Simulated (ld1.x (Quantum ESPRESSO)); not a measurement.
# Logarithmic derivatives: Md (Z = 101), PAW

```json
{"Element": "mendelevium (Md)", "Generator": "ld1.x (Quantum ESPRESSO) 7.5", "Type": "PAW", "Functional": "PBE", "Relativity": "scalar-relativistic", "Frozen core": "[Xe] 4f14 5d10", "Valence charge": "23", "Reference configuration": "5f13 6s2 6p6 6d0 7s1 7p1", "Partial waves": "6s (bound): rcut 1.55, rcutus 1.90 bohr; 7s (bound): rcut 1.55, rcutus 1.90 bohr; 6p (bound): rcut 2.20, rcutus 2.55 bohr; 7p (bound): rcut 2.20, rcutus 2.55 bohr; 6d (bound, empty): rcut 4.05, rcutus 4.55 bohr; 6d channel at 1.95 Ry: rcut 4.05, rcutus 4.55 bohr; 5f (bound): rcut 1.30, rcutus 1.50 bohr; 5f channel at -0.2 Ry: rcut 1.30, rcutus 1.50 bohr", "Local potential": "all-electron potential smoothed inside 3.50 bohr (lloc = -2)", "Core correction": "Bessel-smoothed model core inside 0.85 bohr", "Augmentation charge": "BESSEL, radius 1.20 bohr"}
```

The phase is arctan(r·u′/u) with u = r·R(r), unwrapped; energies in Ry, scanned from -7 to 5 Ry. A pole is an energy at which the radial function vanishes at the test radius. The pseudo phase is shifted by a multiple of π to meet the all-electron one at the reference energy, and phase errors are pseudo minus all-electron; the curves can meet again beyond the range given. Levels narrower than the energy grid can be missing from the lists of poles.

Question: For each channel, where are the poles, and over which energies does the pseudopotential scatter like the atom?

Answer:

```csv
channel,radius (bohr),reference energy (Ry),"poles, all-electron","poles, pseudo",unbroken range about the reference energy with phases within 0.05 rad,phase error 1 Ry above the reference energy (rad)
s,4.97,-0.39,"-0.19, 1.90","-0.19, 1.92",below 3.1,+0.022
p,4.97,-0.12,"0.46, 2.85","0.47, 2.90",below 1.4,+0.002
d,4.97,-0.12,"0.01, 1.57, 4.28","0.01, 1.58",below 0.3,+0.146
f,4.97,-0.54,"1.23, 3.31","1.24, 3.50",below 1.9,+0.002
```

Phases in the d channel:

| E (Ry) | all-electron | pseudo |
| --- | --- | --- |
| -7.00 | 1.494 | 1.494 |
| -6.74 | 1.493 | 1.493 |
| -6.48 | 1.491 | 1.491 |
| -6.22 | 1.490 | 1.490 |
| -5.96 | 1.488 | 1.488 |
| -5.70 | 1.486 | 1.486 |
| -5.44 | 1.484 | 1.484 |
| -5.18 | 1.482 | 1.482 |
| -4.92 | 1.479 | 1.479 |
| -4.66 | 1.477 | 1.477 |
| -4.40 | 1.474 | 1.474 |
| -4.14 | 1.471 | 1.471 |
| -3.88 | 1.468 | 1.468 |
| -3.62 | 1.464 | 1.464 |
| -3.36 | 1.460 | 1.460 |
| -3.10 | 1.455 | 1.455 |
| -2.84 | 1.450 | 1.450 |
| -2.58 | 1.444 | 1.444 |
| -2.32 | 1.436 | 1.437 |
| -2.06 | 1.428 | 1.429 |
| -1.80 | 1.417 | 1.418 |
| -1.54 | 1.404 | 1.405 |
| -1.28 | 1.387 | 1.388 |
| -1.02 | 1.362 | 1.365 |
| -0.76 | 1.323 | 1.327 |
| -0.50 | 1.242 | 1.249 |
| -0.24 | 0.837 | 0.852 |
| 0.02 | -1.596 | -1.583 |
| 0.28 | -1.883 | -1.838 |
| 0.54 | -2.484 | -2.223 |
| 0.80 | -4.148 | -3.870 |
| 1.06 | -4.527 | -4.481 |
| 1.32 | -4.647 | -4.634 |
| 1.58 | -4.715 | -4.711 |
| 1.84 | -4.771 | -4.770 |
| 2.10 | -4.833 | -4.832 |
| 2.36 | -4.937 | -4.922 |
| 2.62 | -5.260 | -5.121 |
| 2.88 | -7.020 | -6.008 |
| 3.14 | -7.593 | -7.324 |
| 3.40 | -7.721 | -7.601 |
| 3.66 | -7.780 | -7.699 |
| 3.92 | -7.817 | -7.752 |
| 4.18 | -7.844 | -7.785 |
| 4.44 | -7.868 | -7.809 |
| 4.70 | -7.892 | -7.829 |
| 4.96 | -7.920 | -7.846 |

The calculation behind this took 2.5 s on one thread (processor not recorded).
